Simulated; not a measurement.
Exchange energies: the exact (Fock) value of the Kohn-Sham orbitals and density-functional approximations, as 100 (|E| - |E exact|)/|E exact|, negative where the magnitude is too small. Species: Bk19+ [Xe] 4f14 5d10; Mg11+ 1s1; Lr+ [Rn] 5f14 7s2. Method: non-relativistic Kohn-Sham, LDA (Slater exchange, Perdew-Wang correlation), spin-polarised, spherical densities, point nucleus; computed with a radial shooting solver on a logarithmic mesh with Libxc functionals. Every spin shell is full or empty, so the densities are truly spherical. Functionals are evaluated on that one density, not self-consistently.

functional          Bk19+     Mg11+       Lr+
exact (hartree)  -456.067  -3.73291  -519.504
LDA                 -3.67    -14.22     -3.35
PW91                -0.06     -1.77     +0.07
AM05                -3.47    -11.01     -3.19
APBE                +0.12     -0.53     +0.23
revTPSS             -0.96     +0.01     -0.85
SCAN                -0.03     +0.01     +0.01
MS2                 -0.74     +0.02     -0.65
TASK                -1.70     +0.01     -1.63

Cost: 3 timed runs behind this took 0.07 to 0.52 s of wall time each, on one thread (processor not recorded).
